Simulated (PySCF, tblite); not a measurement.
Isomers of C6H15NSSi. Computed values, GFN2-xTB/tblite, gas phase, harmonic and unscaled. Errors from tens to a few hundred cm⁻¹ against measured bands are possible. Modes of hydrogen on silicon can be 10 to 20 % off. One conformer each.

Electronic energies: PBE0/pcSseg-1 single points on the GFN2-xTB geometries (PySCF, gas phase).

| SMILES | electronic energy, lowest = 0 (kcal/mol) |
| --- | --- |
| NC[C@]1([SiH3])CCCSC1 | 10.8 |
| CCN[SiH2][C@H](C)C(C)=S | 0.0 |
| CN[SiH2]C/C(C)=C\SC | 7.5 |

How do GFN2-xTB zero-point energies change the relative energies?

```tsv
SMILES	ZPE (kcal/mol)	of it from modes above 1550 cm⁻¹	electronic (kcal/mol)	with ZPE, lowest = 0 (kcal/mol)	lowest mode (cm⁻¹)	rings
CCN[SiH2][C@H](C)C(C)=S	123.8	62.8	0.0	0.0	20	0
CN[SiH2]C/C(C)=C\SC	122.1	65.3	7.5	5.8	3i	0
NC[C@]1([SiH3])CCCSC1	124.5	64.0	10.8	11.5	57	1
```

The zero-point energies span 2.4 kcal/mol, from `CN[SiH2]C/C(C)=C\SC` to `NC[C@]1([SiH3])CCCSC1`. Slightly imaginary modes are left out of the zero-point energy: `CN[SiH2]C/C(C)=C\SC` 3.0i cm⁻¹. The order is unchanged.

And how do the electronic energies of GFN2-xTB itself compare?

`CCN[SiH2][C@H](C)C(C)=S` 0.0; `CN[SiH2]C/C(C)=C\SC` 12.4; `NC[C@]1([SiH3])CCCSC1` 8.2 kcal/mol, lowest = 0. Against the energies above, taken from the same isomer `CCN[SiH2][C@H](C)C(C)=S`, the largest difference is 4.9 kcal/mol.

Wall times with 24 atoms in the input: PBE0/pcSseg-1 NMR shielding in PySCF (3 runs), 58 s to 3.2 min each. They ran on one thread of various Arm Neoverse and Intel Xeon processors. The times give a sense of scale. The hosts were shared with other jobs.
